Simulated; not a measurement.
Task: The table gives one normalised radial function P(r) = r R(r) of Cn in [Rn] 5f14 6d10 7s2 (r in bohr). Calculated with a radial shooting solver on a logarithmic mesh with Libxc functionals: scalar-relativistic Kohn-Sham, r2SCAN, spin-polarised, spherical densities, finite nucleus; meta-GGA in the generalised Kohn-Sham scheme; Fermi nuclear charge, rms radius 6.07 fm (estimated from 0.836 A^(1/3) + 0.57 fm).

| r | P |
|---|---|
| 0.001814 | 0.0001 |
| 0.002478 | 0.0003 |
| 0.003359 | 0.0006 |
| 0.004588 | 0.0014 |
| 0.006268 | 0.0030 |
| 0.008564 | 0.0065 |
| 0.0117 | 0.0138 |
| 0.01586 | 0.0275 |
| 0.02166 | 0.0531 |
| 0.02959 | 0.0949 |
| 0.04043 | 0.1515 |
| 0.05523 | 0.2034 |
| 0.07546 | 0.2025 |
| 0.1023 | 0.0941 |
| 0.1397 | -0.1214 |
| 0.1909 | -0.2842 |
| 0.2607 | -0.1633 |
| 0.3562 | 0.2154 |
| 0.4866 | 0.4248 |
| 0.6595 | 0.1285 |
| 0.901 | -0.4579 |
| 1.231 | -0.8276 |
| 1.682 | -0.7954 |
| 2.297 | -0.5395 |
| 3.139 | -0.2776 |
| 4.254 | -0.1095 |
| 5.811 | -0.0294 |
| 7.939 | -0.0049 |

Which n and l does it have? It may be an empty orbital.

Result: n = 6, l = 2: the number of nodes gives n - l - 1 = 3, the rise at small r (about r^(l+1), flatter next to the nucleus through relativity) gives l, and the extent must fit the shell. The curve is that of 6d. 6d: eigenvalue -8.407 eV, 3 radial nodes at r = 0.118, 0.302, 0.709 bohr, <r> = 1.74 bohr, 90 % of the charge inside 2.67 bohr.

The calculation behind this took 0.4 s (wall time) on one thread (processor not recorded).
